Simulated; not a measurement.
Values are calculated unless marked as measured or tabulated.
Exchange energies: the exact (Fock) value of the Kohn-Sham orbitals and density-functional approximations, as 100 (|E| - |E exact|)/|E exact|, negative where the magnitude is too small. Species: H 1s1; S+ [Ne] 3s2 3p3; Sb [Kr] 4d10 5s2 5p3. Level of theory: non-relativistic Kohn-Sham, exchange-only B88, spin-polarised, spherical densities, point nucleus (a radial shooting solver on a logarithmic mesh with Libxc functionals). Every spin shell is full or empty, so the densities are truly spherical. Functionals are evaluated on that one density, not self-consistently.

functional	H	S+	Sb
exact (hartree)	-0.307263	-24.7478	-163.713
LDA	-14.01	-7.96	-4.82
PBE	-1.62	-0.54	-0.43
revPBE	-0.15	-0.12	-0.30
RPBE	+0.09	+0.03	-0.24
PW86	+0.19	+0.51	-0.20
WC	-3.64	-1.60	-0.86
AM05	-10.79	-6.96	-4.50
G96	-0.06	+0.08	+0.34
APBE	-0.04	+0.60	+0.30
revTPSS	+0.21	-0.46	-0.93
r2SCAN	+0.24	+0.02	-0.11
MS2	+0.33	+0.11	-0.59
TASK	+0.24	-2.98	-2.23
MVS	+0.27	-0.21	+0.07

Cost: 3 timed runs behind this needed 0.09 to 0.31 s of wall time each, on one thread of Arm Neoverse N1. The hosts were shared with other jobs.
